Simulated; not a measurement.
Reactions of `C[SiH](O)O[SiH](O)Cl`.

Program: an electronic-structure code. Geometries: PBE0-D4/def2-TZVP. ΔE: electronic, gas phase. CBS: MP2 limit from def2 TZ/QZ plus the TZ coupled-cluster correction, frozen cores. DFT in def2-TZVPP. For Br, Ge outer-core shells are correlated without core-valence functions, which leaves a few kJ/mol of doubt a bond. Scalar relativity is left out up to krypton. Each species was taken in one conformer, which may not be the lowest.

```csv
reaction,HF/CBS(def2) (eV),MP2/CBS(def2) (eV),r2SCAN-D4 (eV),CCSD/CBS(def2) (eV),CCSD(T)/CBS(def2) (eV)
`C[Si@@H](O)O[Si@H](O)Cl` + `C1=C[SiH2]1` → `C[SiH](O)O[SiH2]O` + `ClC1=C[SiH2]1`,1.82,1.77,1.73,1.79,1.77
`C[Si@@H](O)O[Si@H](O)Cl` + `O[SiH](O)O` → `O[SiH](O)O[SiH](O)Cl` + `C[SiH](O)O`,0.00,0.03,0.05,0.03,0.03
`C[Si@@H](O)O[Si@H](O)Cl` + `C1=CN1` → `O[SiH](Cl)C1=CN1` + `C[SiH](O)O`,1.18,1.02,1.01,1.08,1.05
`C[Si@@H](O)O[Si@H](O)Cl` + `O[Si]Br` → `C[SiH](O)O[SiH](O)O` + `Cl[Si]Br`,0.09,0.13,0.12,0.10,0.11
`C[Si@@H](O)O[Si@H](O)Cl` + `N[SiH](O)Cl` → `O[Si@@H](Cl)N[Si@@H](O)Cl` + `C[SiH](O)O`,0.71,0.60,0.62,0.63,0.61
`C[Si@@H](O)O[Si@H](O)Cl` + `C=C=CCF` → `C[Si@H](O)O[Si@@H](O)F` + `C=C=CCCl`,-0.75,-0.84,-0.69,-0.79,-0.79
`C[Si@@H](O)O[Si@H](O)Cl` + `C=C[SiH](C)O` → `C=C[Si@H](O)[Si@@H](O)Cl` + `CO[SiH](C)O`,2.75,2.80,2.65,2.70,2.68
`C[Si@@H](O)O[Si@H](O)Cl` + `[OH][GeH2][CH2][SiH](O)Cl` → `O[Si@H](Cl)C[Si@H](O)Cl` + `C[SiH](O)[O][GeH2][OH]`,0.71,0.72,0.66,0.73,0.71
`C[Si@@H](O)O[Si@H](O)Cl` + `O[SiH](F)[NH][GeH3]` → `C[Si@H](O)N[Si@@H](O)F` + `O[SiH](Cl)[O][GeH3]`,0.23,0.26,0.24,0.26,0.26
`C[Si@@H](O)O[Si@H](O)Cl` + `O[SiH](O)N[SiH](O)Cl` → `O[Si@@H](Cl)N[Si@@H](O)Cl` + `C[SiH](O)O[SiH](O)O`,-0.04,0.02,0.03,0.01,0.02
```

Largest T1 diagnostic: 0.013, for `C1=C[SiH2]1`.

Wall-clock times of runs on species here (3 to 15 atoms): PBE0-D4/def2-TZVPP single point (27 runs), 0.85 to 13 s each on 2 to 4 threads, plus one NVIDIA H100 GPU for 13 of the runs; PBE0-D4/def2-TZVP vibrational analysis (11 runs), 12 s to 5.1 min each on 2 to 4 threads, plus one NVIDIA H100 GPU for one of the runs. They ran on various AMD EPYC, Arm Neoverse and Intel Xeon processors (where recorded). Some hosts and some GPUs were shared with other jobs. The program was a development build.
